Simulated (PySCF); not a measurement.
Species: 1-ethylpyrazole, C5H8N2.
Geometry (GFN2-xTB, Å), atoms numbered from 1 in this order:
```
atom  x, y, z in Å
C1    -2.1097    0.1522    0.3140
C2    -1.1273   -0.4523   -0.6871
N3     0.2298   -0.1186   -0.3517
C4     1.0494   -0.7601    0.5045
C5     2.2221   -0.0427    0.5499
C6     2.0047    1.0325   -0.3214
N7     0.7992    0.9717   -0.8528
H8    -3.1295   -0.0955    0.0327
H9    -2.0021    1.2339    0.3290
H10   -1.9189   -0.2307    1.3142
H11   -1.3202   -0.0527   -1.6851
H12   -1.2284   -1.5411   -0.7091
H13    0.7529   -1.6613    1.0029
H14    3.1038   -0.2600    1.1170
H15    2.6698    1.8326   -0.5790
```

The calculation used CAM-B3LYP/def2-SVPD in PySCF (dipole) on a GFN2-xTB geometry, gas phase.

Masses are those of the commonest isotopes; rigid-rotor values at the optimised geometry. The values belong to one conformer with, in the numbering `[CH3:1][CH2:2][n:3]1[cH:4][cH:5][cH:6][n:7]1`, C1–C2–N3–C4 85°.

Problem. What are A, B and C (MHz)?

Solution. Ia = 74.00, Ib = 247.23, Ic = 283.12 u·Å²; 505379 MHz·u·Å²/I gives A = 6830, B = 2044, C = 1785 MHz.

Problem. What kind of rotor is it?

Solution. An asymmetric top: κ = (2 × 2044 − 6830 − 1785)/(6830 − 1785) = -0.90.

Problem. Is it planar, by Δ = Ic − Ia − Ib?

Solution. Not planar: Δ = Ic − Ia − Ib = -38.11 u·Å². For a rigid frame Δ = −2 Σ m c², so Σ m c² = 19.05 u·Å² lies off the ab plane: 6.69 from hydrogen and 12.37 from heavier atoms. The atom farthest from that plane is 1.32 Å away.

Problem. Give the other two planar moments, Paa and Pbb, and the rms extents of the mass along the axes.

Solution. Paa = Σ m a² = (Ib + Ic − Ia)/2 = 228.17 and Pbb = Σ m b² = (Ia + Ic − Ib)/2 = 54.94 u·Å². With the mass M = 96.07 u, the rms extents √(P/M) along a, b and c are 1.54, 0.76, 0.45 Å.

Problem. List the rotational levels J(Ka,Kc) to J = 4 (K).

Solution. Above 0(0,0), as E/k:
J = 1: 1(0,1) 0.184, 1(1,1) 0.413, 1(1,0) 0.426
J = 2: 2(0,2) 0.551, 2(1,2) 0.769, 2(1,1) 0.806, 2(2,1) 1.495, 2(2,0) 1.495
J = 3: 3(0,3) 1.100, 3(1,3) 1.301, 3(1,2) 1.376, 3(2,2) 2.046, 3(2,1) 2.049, 3(3,1) 3.226, 3(3,0) 3.226
J = 4: 4(0,4) 1.830, 4(1,4) 2.010, 4(1,3) 2.134, 4(2,3) 2.781, 4(2,2) 2.788, 4(3,2) 3.962, 4(3,1) 3.962, 4(4,1) 5.612, 4(4,0) 5.612
The levels of one J sum to (2J + 1)J(J + 1)(A + B + C)/3.

Problem. Which types of transition are allowed, and where do some lines up to J = 3 fall?

Solution. The dipole components are |μa| = 1.31 D, |μb| = 1.96 D, |μc| = 0.19 D. Intensities carry the squares of the components, which stand as 0.45 : 1.00 : 0.01 (a : b : c). Some lines, for components of 0.1 D or more:

```csv
type,branch,"J(Ka,Kc)",MHz,lower level (cm⁻¹)
c,Q,"1(1,1) ← 1(0,1)",4786,0.128
b,Q,"1(1,0) ← 1(0,1)",5045,0.128
b,Q,"3(1,2) ← 3(0,3)",5737,0.765
a,R,"2(1,1) ← 1(1,0)",7918,0.296
a,R,"3(1,3) ← 2(1,2)",11093,0.534
a,R,"3(2,1) ← 2(2,0)",11529,1.039
b,R,"2(1,2) ← 1(0,1)",12185,0.128
c,R,"2(1,1) ← 1(0,1)",12962,0.128
c,Q,"2(2,1) ← 2(1,1)",14357,0.560
b,Q,"3(2,2) ← 3(1,3)",15529,0.904
b,R,"3(2,2) ← 2(1,1)",25844,0.560
c,R,"3(3,1) ← 2(2,1)",36070,1.039
```

Not checked by GFN2-xTB frequencies. Zero-point vibration and centrifugal distortion are left out. A rigid rotor knows nothing of internal rotation, which can split or shift real lines. Quadrupole hyperfine structure (14N) is left out.

The TDDFT CAM-B3LYP/def2-SVPD run behind this (15 atoms in its input) took 47 s of wall time on one thread (processor not recorded).
